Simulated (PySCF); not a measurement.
C4H6Se.
Geometry (PBE0-D3(BJ)/def2-SVP, Å), atoms numbered from 1 in this order:
```xyz
11
C4H6Se angstrom
C     -0.2505    1.3204    0.3597
C      0.0305    0.0479    0.0011
C     -1.0347   -0.9637   -0.2852
C      1.4307   -0.3258   -0.1012
Se     2.0653   -1.9102   -0.5482
H     -1.2801    1.6755    0.4566
H      0.5493    2.0377    0.5644
H     -0.9442   -1.8228    0.3974
H     -0.9191   -1.3695   -1.3018
H     -2.0371   -0.5271   -0.1827
H      2.1407    0.4812    0.1280
```

All values: CAM-B3LYP/def2-SVPD (PySCF, non-relativistic), on one gas-phase PBE0-D3(BJ)/def2-SVP geometry that isn't relaxed in the solvent. The solvent is an IEF-PCM continuum (Bondi radii, 1.10 Å for H, scaled by 1.2), and excitations are vertical TDDFT with non-equilibrium linear response and a frozen core. The model holds no explicit solvent molecules, cavitation or dispersion. Spin–orbit coupling is left out although an atom past zinc is present.

Gas-phase singlets (H = HOMO, L = LUMO):

```tsv
state	E (eV)	λ (nm)	f	leading configurations
S1	1.860	667	0.000	H→L 98%
S2	4.410	281	0.473	H-1→L 96%
S3	5.672	219	0.005	H-3→L 97%
S4	5.837	212	0.014	H→L+1 62%, H→L+2 17%
S5	5.931	209	0.050	H→L+2 47%, H-2→L 30%
```

Question: How does the list change in cyclohexane (ε = 2.017)?

Answer: 
```
state  E (eV)  λ (nm)      f  leading configurations  change by rank (eV)
   S1   1.918     646  0.000                 H→L 98%               +0.058
   S2   4.176     297  0.595               H-1→L 97%               -0.234
   S3   5.664     219  0.007               H-3→L 97%               -0.008
   S4   5.849     212  0.009    H→L+2 43%, H→L+1 42%               +0.012
   S5   5.871     211  0.035    H-2→L 56%, H→L+1 17%               -0.060
```

Question: Give the list for dimethylsulfoxide (ε = 46.83), n² = 2.19.

Answer: 
```json
{"state": "S1", "E (eV)": "2.055", "λ (nm)": "603", "f": "0.000", "leading configurations": "H→L 98%", "change by rank (eV)": "+0.195"}
{"state": "S2", "E (eV)": "4.132", "λ (nm)": "300", "f": "0.609", "leading configurations": "H-1→L 97%", "change by rank (eV)": "-0.278"}
{"state": "S3", "E (eV)": "5.678", "λ (nm)": "218", "f": "0.007", "leading configurations": "H-3→L 96%", "change by rank (eV)": "+0.006"}
{"state": "S4", "E (eV)": "5.825", "λ (nm)": "213", "f": "0.056", "leading configurations": "H→L+1 41%, H→L+2 32%", "change by rank (eV)": "-0.012"}
{"state": "S5", "E (eV)": "5.864", "λ (nm)": "211", "f": "0.015", "leading configurations": "H-2→L 73%, H→L+1 21%", "change by rank (eV)": "-0.067"}
```

Question: The ground-state energy changes by -0.159 eV from gas to dimethylsulfoxide. By how much does the total energy of gas-phase S1 change?

Answer: E(S1) = E(S0) + excitation energy, so it changes by -0.159 + 0.195 = +0.036 eV: it isn't lowered at all, while the ground state is. This is the vertical state, with the slow part of the continuum still set for S0.

Question: How do the frontier levels move from gas to dimethylsulfoxide?

Answer: 
| orbital | gas (eV) | solvent (eV) | change (eV) |
| --- | --- | --- | --- |
| LUMO+2 | 1.45 | 1.31 | -0.14 |
| LUMO+1 | 1.12 | 1.25 | +0.13 |
| LUMO | -1.84 | -1.81 | +0.03 |
| HOMO | -7.49 | -7.64 | -0.15 |
| HOMO-1 | -8.46 | -8.42 | +0.04 |
| HOMO-2 | -10.62 | -10.53 | +0.09 |
| HOMO-3 | -11.49 | -11.49 | 0.00 |

The HOMO–LUMO gap goes from 5.65 to 5.83 eV. Rows go by rank; for LUMO+1 and LUMO+2 the atom shares or the degeneracy differ between the runs, so the row needn't follow one orbital.

Run times: 3 timed runs behind this (TDDFT CAM-B3LYP/def2-SVPD; inputs of 11 atoms) took 15 to 19 s of wall time each, on one thread of AMD EPYC 7B13. The hosts were shared with other jobs.
